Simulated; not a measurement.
Reactions of AlH$_{8}$NSi$_{2}$ (`N[SiH]([AlH2])[SiH3]`).

Isolated molecules relaxed with PBE0-D4/def2-TZVP; ΔE leaves out vibrations. CBS: MP2 limit from def2 TZ/QZ plus the TZ coupled-cluster correction, frozen cores. This one scheme is used for every species. Functionals use def2-TZVPP. For Ge, Sc, Se outer-core shells are correlated without core-valence functions, which leaves a few kJ/mol of doubt a bond. Scalar relativity is left out up to krypton. One conformer a species, not always the lowest.

```tsv
reaction	PBE-D4 (kcal/mol)	CCSD/CBS(def2) (kcal/mol)	r2SCAN-D4 (kcal/mol)	ωB97X-V (kcal/mol)	CCSD(T)/CBS(def2) (kcal/mol)
`N[SiH]([AlH2])[SiH3]` + `C=N[C](=C)[GeH3]` → `C=N[SiH](N)[SiH3]` + `C=[C]([AlH2])[GeH3]`	-16.5	-24.5	-20.6	-23.3	-23.5
`N[SiH]([AlH2])[SiH3]` + CH₃OH → `CO[SiH](N)[SiH3]` + `[AlH3]`	-20.7	-26.6	-25.2	-26.9	-26.1
`N[SiH]([AlH2])[SiH3]` + `[OH][Sc]([F])[Cl]` → `[F][Sc]([Cl])[O][SiH3]` + `N[SiH2][AlH2]`	-19.1	-27.6	-23.9	-25.5	-26.6
`N[SiH]([AlH2])[SiH3]` + `[Cl][Al]([Cl])[Cl]` → `[AlH2][SiH]([SiH3])Cl` + `[NH2][Al]([Cl])[Cl]`	-1.6	-1.8	-1.6	-1.9	-1.7
`N[SiH]([AlH2])[SiH3]` → `[AlH2][SiH3]` + `N[SiH]`	36.0	33.3	38.0	35.9	34.1
`N[SiH]([AlH2])[SiH3]` + H₂ → `[AlH2][SiH2][SiH3]` + NH₃	-0.2	-1.0	0.2	-0.6	-0.2
`N[SiH]([AlH2])[SiH3]` + `N#CN` → `N[SiH](N)[SiH3]` + `N#[C][AlH2]`	-33.1	-45.2	-39.1	-41.1	-44.7
`N[SiH]([AlH2])[SiH3]` + `CC(F)(F)Cl` → `FC(F)([SiH3])Cl` + `C[SiH](N)[AlH2]`	5.4	3.5	4.9	3.8	3.5
`N[SiH]([AlH2])[SiH3]` + `Cl[SiH2][SeH]` → `N[SiH]([SiH3])[SeH]` + `[AlH2][SiH2]Cl`	-3.1	-3.9	-3.2	-4.0	-3.7
`N[SiH]([AlH2])[SiH3]` + `CCNC` → `CC[N](C)[AlH2]` + `N[SiH2][SiH3]`	-19.5	-23.2	-22.7	-22.9	-23.4
```

Largest T1 diagnostic: 0.016, for `[OH][Sc]([F])[Cl]`.

Wall-clock times of runs on species here (2 to 15 atoms): PBE-D4/def2-TZVPP single point (30 runs), 0.1 to 6 s each on 2 to 4 threads, plus one NVIDIA H100 GPU for one of the runs; PBE0-D4/def2-TZVP vibrational analysis (22 runs), 0.15 s to 4.3 min each on 2 to 4 threads, plus one NVIDIA H100 GPU for one of the runs. They ran on various AMD EPYC, Arm Neoverse and Intel Xeon processors (where recorded). Some hosts and some GPUs were shared, so the times are rough. The program was a development build.
